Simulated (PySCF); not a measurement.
Start geometry of `[H]B([H])([H])<-NC(C)(C)C` (B(NH2tBu)H3) from GFN2-xTB (Å):
```
atom  x, y, z in Å
B1     1.1623   -0.1392   -1.9708
N2     1.0299   -0.0619   -0.3321
C3    -0.2791    0.0056    0.4113
C4     0.2191   -0.0049    1.9220
C5    -0.9527    1.2872    0.0554
C6    -1.0850   -1.1828    0.0679
H7     1.5804   -0.8971   -0.0670
H8     1.6701    0.7665   -0.0928
H9     0.6462   -0.9081    2.2550
H10   -0.7988    0.0227    2.5553
H11    0.7119    0.8330    2.2325
H12   -0.3206    2.1752    0.3677
H13   -1.2324    1.3680   -1.0073
H14   -1.9347    1.3789    0.6485
H15   -1.2860   -1.2310   -0.9907
H16   -0.5627   -2.0803    0.3543
H17   -2.0120   -1.1325    0.6051
H18    2.2453   -0.0782   -2.2015
H19    0.5906    0.9180   -2.3690
H20    0.4705   -1.0250   -2.3444
```

Problem. What comes out of this run: PBE0-D3(BJ)/def2-SVP geometry optimisation, gas phase in PySCF 2.14.0?

Solution. 
```
atom  x, y, z in Å
B1     1.0739   -0.0898   -1.9668
N2     1.0508   -0.0642   -0.3374
C3    -0.2288    0.0197    0.4377
C4     0.1276    0.0087    1.9234
C5    -0.9361    1.3179    0.0709
C6    -1.0900   -1.1870    0.0886
H7     1.5513   -0.9019   -0.0325
H8     1.6434    0.7192   -0.0546
H9     0.6568   -0.9172    2.2019
H10   -0.7822    0.0684    2.5380
H11    0.7657    0.8672    2.1892
H12   -0.3032    2.1929    0.2903
H13   -1.1879    1.3400   -0.9970
H14   -1.8601    1.4147    0.6589
H15   -1.3462   -1.1911   -0.9786
H16   -0.5671   -2.1299    0.3161
H17   -2.0167   -1.1638    0.6799
H18    2.2706   -0.1418   -2.2351
H19    0.5611    0.9480   -2.3631
H20    0.4797   -1.0958   -2.3304
```

The energy falls by 24.0 kcal/mol over 9 energy and gradient evaluations, the largest force component goes from 0.1299 to 2.3e-04 Eh/bohr, and the atoms move by 0.062 Å rms after alignment. The bond that changes most is B1–H18 (ends: boron bonded to N and 3 H; hydrogen on boron), which lengthens by 0.119 Å. Bonds longer at the end by more than 0.005 Å: 9 of 19; shorter: 9. Among the angles that change most is H18–B1–H20, from 123.1° to 111.9°. Among the dihedrals that turn most is H20–B1–N2–H7, from 74° to 62°. Rotational constants go from 4254, 2492, 2441 to 4290, 2478, 2478 MHz. The orientation of the end geometry is arbitrary; only internal coordinates are fixed.

The run used 154 basis functions and 52 SCF cycles in all. Hardware: one thread, AMD EPYC (x86_64), no GPU, on a shared host. Cost: 3.5 min, 0.65 GiB resident at most.

Not checked by PBE0-D3(BJ)/def2-SVP frequencies.
